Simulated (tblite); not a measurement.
Species: C4H9FOSi.
Atom-mapped SMILES: `[OH:1][CH2:2][CH2:3]/[C:4]([SiH3:5])=[CH:6]/[F:7]` (hydrogens: H8 on O1; H9, H10 on C2; H11, H12 on C3; H13, H14, H15 on Si5; H16 on C6)

Structure used (GFN2-xTB), in Å, numbered top down from 1:
```xyz
16
C4H9FOSi angstrom
O      1.6549   -0.6749    1.0051
C      0.7287   -1.5374    0.3937
C      0.0336   -0.8783   -0.8018
C     -0.6871    0.3543   -0.3467
Si     0.3060    1.7519    0.4642
C     -2.0008    0.4124   -0.4694
F     -2.7186    1.4755   -0.0535
H      2.3681   -0.4903    0.3846
H     -0.0080   -1.7704    1.1658
H      1.2155   -2.4717    0.0811
H     -0.6529   -1.5940   -1.2595
H      0.7900   -0.6042   -1.5433
H      1.6085    1.8360   -0.2081
H     -0.4166    2.9950    0.1818
H      0.4152    1.5470    1.9026
H     -2.6441   -0.3421   -0.9077
```

Level: GFN2-xTB in tblite, geometry and Hessian alike; calculated harmonic values, unscaled, isolated species. Against measured fundamentals such values can be off by several per cent, at times by over 20. Modes of hydrogen on silicon can be 10 to 20 % off. One conformer, not necessarily the lowest.

Harmonic wavenumbers (cm⁻¹): 45.2, 126.5, 158.0, 174.9, 249.1, 260.9, 304.2, 370.3, 428.3, 495.7, 531.8, 579.8, 607.5, 621.6, 757.4, 804.1, 810.6, 837.7, 885.1, 952.8, 1008.5, 1077.8, 1104.8, 1127.0, 1166.0, 1211.9, 1283.3, 1302.4, 1317.9, 1341.6, 1471.9, 1476.8, 1702.8, 2209.5, 2253.7, 2316.1, 2886.9, 2945.5, 2971.1, 2988.7, 3024.7, 3546.1.

A = 3173, B = 1453, C = 1096 MHz; mass 120.041 u (most abundant isotopes); point group C1, symmetry number 1.

Problem. Zero-point energy?

Solution. ½Σν̃ = 25868 cm⁻¹ = 309.45 kJ/mol.

Problem. What is S at 400 K and 1 bar for an ideal gas of classical rigid rotors and harmonic oscillators?

Solution. Translation 174.68, rotation 123.09, vibration 138.50: S = 436.3 J/(mol K).

Problem. And Cp and H(400 K) − H(0)?

Solution. Cp = 182.70 J/(mol K), of which vibrations give 149.44 (their classical limit is 42 R = 349.2); H(400 K) − H(0) = 43.25 kJ/mol without the zero-point energy, 29.95 from vibrations.

Problem. Blend soft modes into free rotors: weight 1/[1 + (100 cm⁻¹/ν̃)⁴] for the oscillator and the rest for a rotor with moment μB/(μ + B), μ = h/(8π²ν), B = 10⁻⁴⁴ kg m². What vibrational entropy results?

Solution. 130.68 J/(mol K) in place of 138.50, which changes −T·S at 400 K by +3.13 kJ/mol.

Problem. How do the functions run with temperature in this model?

Solution. 
```tsv
T (K)	S (J/(mol K))	Cp (J/(mol K))	H − H(0) (kJ/mol)	G − H(0) (kJ/mol)	ln q(vib)
100	276.8	69.0	4.86	-22.82	1.18
200	337.1	109.2	13.79	-53.63	3.21
300	388.8	148.0	26.67	-89.97	5.41
500	480.2	211.5	63.01	-177.11	9.90
800	593.8	270.8	136.20	-338.86	16.36
1000	657.1	296.1	193.03	-464.09	20.34
```

q(vib) and H(0) count from the zero-point level.

Problem. What must be added to the electronic energy to get the Gibbs energy at 400 K and 1 bar?

Solution. ZPE + [H(400 K) − H(0)] − T·S = 309.45 + 43.25 − 174.51 = 178.19 kJ/mol.

Problem. Which modes carry the vibrational entropy at 400 K?

Solution. 45.2 cm⁻¹: 23.43; 126.5 cm⁻¹: 14.93; 158.0 cm⁻¹: 13.12; 174.9 cm⁻¹: 12.30; 249.1 cm⁻¹: 9.50; 260.9 cm⁻¹: 9.14 J/(mol K); the other 36 give 56.08 together.

Hindered rotation and anharmonicity are outside this model. Other conformers, if any are populated, would add a mixing term that is left out. The structure is chiral; the term R ln 2 for an equal mix with its mirror image is left out.

The run took 0.83 s wall on an Arm Neoverse N1 with one thread, no GPU, shared host with 64 logical CPUs at a one-minute load of 60. The figure is for the frequency step alone.
